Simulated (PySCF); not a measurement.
Here is a job for PySCF.
```python
from pyscf import gto, scf, mp

mol = gto.Mole()
mol.atom = '''
    C     0.003341    0.001255   -1.237556
    C    -0.000401   -0.000151    0.148583
    N    -0.003502   -0.001315    1.296926
    H     0.008400    1.030122   -1.613517
    H     0.893030   -0.516106   -1.612697
    H    -0.888352   -0.509103   -1.617500
    H    -0.006208   -0.002332    2.299072
'''
mol.basis = '6-31g**'
mol.charge = 1
mol.spin = 0
mol.verbose = 5
mol.build()

mf = scf.RHF(mol)
mf.kernel()

pt = mp.MP2(mf, frozen=2)
pt.kernel()
print('E(MP2) = %.10f' % pt.e_tot)
```

**Question.** Give the SCF-reference HOMO-LUMO gap at the level MP2/6-31G** (PySCF).

**Answer.** 18.37 eV

**Question.** Predict the MP2 correlation energy from MP2/6-31G** with the two lowest orbitals frozen, as in the input. This is not the full frozen core: one carbon 1s orbital stays correlated.

**Answer.** -0.4232 Eh

**Question.** What is the computed nuclear repulsion energy (MP2/6-31G**)?

**Answer.** 66.1817 Eh

**Question.** Give the SCF-reference Mulliken (on the basis functions themselves) charges in atom order at the level MP2/6-31G**.

**Answer.** C1 -0.45, C2 0.72, N3 -0.52, H4 0.27, H5 0.27, H6 0.27, H7 0.44
